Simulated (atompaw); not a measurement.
Pseudopotential generation for Al: PAW (atompaw), PBEsol, scalar-relativistic.

```json
{
 "Element": "Al (Z = 13)",
 "Generator": "atompaw 4.2.0.5",
 "Type": "PAW",
 "Functional": "PBEsol",
 "Relativity": "scalar-relativistic",
 "Frozen core": "[Ne]",
 "Valence charge": "3",
 "Reference configuration": "3s2 3p1",
 "Partial waves": "3s (bound): rc 1.65 bohr; 3s channel at 1.85 Ry: rc 1.65 bohr; 3p (bound): rc 2.05 bohr; 3p channel at 1.85 Ry: rc 2.05 bohr",
 "Local potential": "troulliermartins scheme with l = 2 at 0 Ry, radius 2.00 bohr",
 "Core correction": "smooth core density matched at 1.95 bohr",
 "Augmentation charge": "besselshape compensation charge, radius 1.80 bohr; PAW radius 2.05 bohr; waves and projectors: custom rrkj vanderbiltortho"
}
```

All-electron outer shells of the reference configuration (PBEsol, scalar-relativistic, ld1.x):

```csv
shell,level (eV),outermost node (bohr),outermost maximum (bohr)
2s,-107.85,0.16,0.50
2p,-69.54,–,0.43
3s,-7.71,0.80,2.09
3p,-2.69,0.82,2.64
```

Estimate the cutoffs (Ry, on a coarse ladder) from which the occupation-weighted sum of valence levels, in a spherical-Bessel basis at the reference potential, stays within 10 and 1 mRy of its value at 400 Ry.

12 Ry and 15 Ry.

Does the potential have ghost states?

Ghost state, extra bound levels that the all-electron valence spectrum of the same l lacks: s at -43.3 eV. A true bound ghost makes a file unfit for plane-wave use.

Is the overlap operator S = 1 + Σ q|β⟩⟨β| positive definite (Bessel basis up to 400 Ry)?

Yes: its lowest eigenvalue is 0.59 (s channel).

Which valence shell sets the plane-wave cutoff?

3s: its level needs 15 Ry to come within 1 mRy, against 6 Ry for 3p.

Time and hardware: the atompaw run behind this took 1.5 s of wall time on one thread (processor not recorded).
